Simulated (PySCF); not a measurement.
Choosing a molecule for a target property.

All species are isolated and taken at one optimised geometry, non-relativistic unless stated; the electronic structure was computed with PySCF and density fitting.

The conformers computed, where there is a choice (atom-mapped SMILES and torsion angles):
- `[CH3:1][S:2](=[O:3])(=[O:4])[N:5]([SiH3:6])[S:7]([CH3:8])(=[O:9])=[O:10]`: C1–S2–N5–Si6 -79°, S2–N5–S7–C8 78°
- `[CH3:1][CH2:2][C@H:3]([O:4][CH3:5])[C:6]([F:7])([F:8])[C:9](=[O:10])[F:11]`: C1–C2–C3–O4 -67°, C2–C3–O4–C5 158°, C2–C3–C6–F7 -46°, C3–C6–C9–O10 -83°
- `[H]/[N:1]=[CH:2]/[SiH2:3][CH:4]1[CH2:5][CH2:6][CH2:7]1`: N1–C2–Si3–C4 1°, C2–Si3–C4–C5 176°
- `[F:1][SiH2:2][SiH2:3][N:4]([CH2:5][SiH3:6])[CH:7]1[CH2:8][CH2:9]1`: F1–Si2–Si3–N4 153°, Si2–Si3–N4–C5 -158°, Si3–N4–C5–Si6 135°, Si3–N4–C7–C8 104°
- `[CH3:1][CH:2]([CH3:3])[C@@H:4]1[CH2:5][P@@H+:6]1[CH3:7]`: C1–C2–C4–C5 -84°
- `[CH2:1]=[C:2](/[CH:3]=[CH:4]\[C:5]#[N:6])[CH2:7][CH3:8]`: C1–C2–C3–C4 -176°, C1–C2–C7–C8 -98°
- `[CH3:1][C:2]([CH3:3])([OH:4])[CH:5]([F:6])[F:7]`: C1–C2–C5–F6 180°, H–O4–C2–C1 66°
- `[SiH3:1][P:2]([SiH3:3])[SiH2:4][SH:5]`: Si1–P2–Si4–S5 53°, H–S5–Si4–P2 180°
- `[SiH3:1][SiH2:2][CH2:3][SiH2:4][SiH2:5][Cl:6]`: Si1–Si2–C3–Si4 -91°, Si2–C3–Si4–Si5 61°, C3–Si4–Si5–Cl6 -81°

(1) Wanted: HOMO–LUMO gap between 6 eV and 6.7 eV (PBE0/pcSseg-1) and HOMO energy above -7.1 eV (PBE0/pcSseg-1), at GFN2-xTB geometries. Which candidate meets both?
A. `[H]/N=C/[SiH2]C1CCC1`
B. `C1(CC1)N(C[SiH3])[SiH2][SiH2]F`
C. `C=C(/C=C\C#N)CC`
D. `CS(=O)(=O)N([SiH3])S(C)(=O)=O`
E. `CC[C@H](OC)C(F)(F)C(=O)F`
F. `CC(C)[C@@H]1C[P@@H+]1C`

(2) Wanted: smallest rotational constant above 0.84 GHz (GFN2-xTB) and dipole moment above 1.5 D (PBE0/pcSseg-1), at GFN2-xTB geometries. Which candidate meets both?
A. `[SiH3][SiH2]C[SiH2][SiH2]Cl`
B. `CC(C)(O)C(F)F`
C. `CS(=O)(=O)N([SiH3])S(C)(=O)=O`
D. `[SiH3]P([SiH3])[SiH2]S`
E. `CC[C@H](OC)C(F)(F)C(=O)F`

## Answers

(1) A. Computed values:
```
                       species  HOMO–LUMO gap  HOMO energy
               C=C(/C=C\C#N)CC        5.19 eV     -7.27 eV
C1(CC1)N(C[SiH3])[SiH2][SiH2]F        5.63 eV     -6.38 eV
          [H]/N=C/[SiH2]C1CCC1        6.42 eV     -6.97 eV
      CC[C@H](OC)C(F)(F)C(=O)F        6.98 eV     -8.20 eV
        CC(C)[C@@H]1C[P@@H+]1C        8.06 eV    -13.15 eV
 CS(=O)(=O)N([SiH3])S(C)(=O)=O        8.84 eV     -8.87 eV
```

(2) B. Computed values:
| species | smallest rotational constant | dipole moment |
| --- | --- | --- |
| [SiH3][SiH2]C[SiH2][SiH2]Cl | 0.586 GHz | 2.08 D |
| CS(=O)(=O)N([SiH3])S(C)(=O)=O | 0.697 GHz | 0.96 D |
| CC[C@H](OC)C(F)(F)C(=O)F | 0.797 GHz | 2.96 D |
| [SiH3]P([SiH3])[SiH2]S | 0.890 GHz | 0.44 D |
| CC(C)(O)C(F)F | 1.923 GHz | 2.32 D |

Cost: 9 timed runs behind this (PBE0/pcSseg-1 NMR shielding; inputs of 14 to 23 atoms) took 23 s to 2.1 min of wall time each (median 58 s), on one thread of various AMD EPYC, Arm Neoverse and Intel Xeon processors (where recorded). Some hosts were shared with other jobs.
